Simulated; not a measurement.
The numbers below are computed, except where a source is named.
Isoelectronic series with 31 electrons, each ion in its NIST ground configuration. Level of theory: Dirac Kohn-Sham, PBE, spin-unpolarised, spherical densities, finite nucleus; open shells are shared between the two j in proportion to 2j + 1; Fermi nuclear charge, rms radius of each element as measured or else 0.836 A^(1/3) + 0.57 fm (a radial shooting solver on a logarithmic mesh with Libxc functionals). Total energies (hartree) and mean radii <r> (bohr):

| ion | configuration | E (hartree) | 4p3/2 | 4p1/2 | 4s1/2 | 3d5/2 |
|---|---|---|---|---|---|---|
| Ga | [Ar] 3d10 4s2 4p1 | -1944.00807 | 3.449 | 3.380 | 2.343 | 0.8132 |
| Kr5+ | [Ar] 3d10 4s2 4p1 | -2783.48642 | 1.551 | 1.529 | 1.396 | 0.5516 |
| Nb10+ | [Ar] 3d10 4s2 4p1 | -3789.45222 | 1.107 | 1.089 | 1.038 | 0.4280 |
| Pd15+ | [Ar] 3d10 4s2 4p1 | -4964.80267 | 0.8733 | 0.8567 | 0.8333 | 0.3520 |
| Sb20+ | [Ar] 3d10 4s2 4p1 | -6313.72030 | 0.7248 | 0.7084 | 0.6976 | 0.2998 |
| Ba25+ | [Ar] 3d10 4s2 4p1 | -7841.4024 | 0.6205 | 0.6038 | 0.5998 | 0.2613 |
| Pm30+ | [Ar] 3d10 4s2 4p1 | -9554.1350 | 0.5429 | 0.5256 | 0.5254 | 0.2317 |
| Dy35+ | [Ar] 3d10 4s2 4p1 | -11459.3869 | 0.4825 | 0.4645 | 0.4666 | 0.2082 |
| Lu40+ | [Ar] 3d10 4s2 4p1 | -13566.2013 | 0.4341 | 0.4152 | 0.4188 | 0.1890 |
| Os45+ | [Ar] 3d10 4s2 4p1 | -15885.4204 | 0.3944 | 0.3745 | 0.3789 | 0.1731 |
| Tl50+ | [Ar] 3d10 4s2 4p1 | -18430.0016 | 0.3611 | 0.3401 | 0.3452 | 0.1596 |
| Rn55+ | [Ar] 3d10 4s2 4p1 | -21215.4023 | 0.3328 | 0.3106 | 0.3160 | 0.1480 |
| Pa60+ | [Ar] 3d10 4s2 4p1 | -24261.8234 | 0.3084 | 0.2848 | 0.2905 | 0.1380 |
| Cm65+ | [Ar] 3d10 4s2 4p1 | -27592.4850 | 0.2872 | 0.2621 | 0.2679 | 0.1292 |
| Md70+ | [Ar] 3d10 4s2 4p1 | -31238.2698 | 0.2685 | 0.2417 | 0.2477 | 0.1215 |
| Sg75+ | [Ar] 3d10 4s2 4p1 | -35237.8392 | 0.2519 | 0.2232 | 0.2293 | 0.1146 |

Timing: 16 timed runs behind this took 0.09 to 0.14 s of wall time each (median 0.1 s), on one thread (processor not recorded).
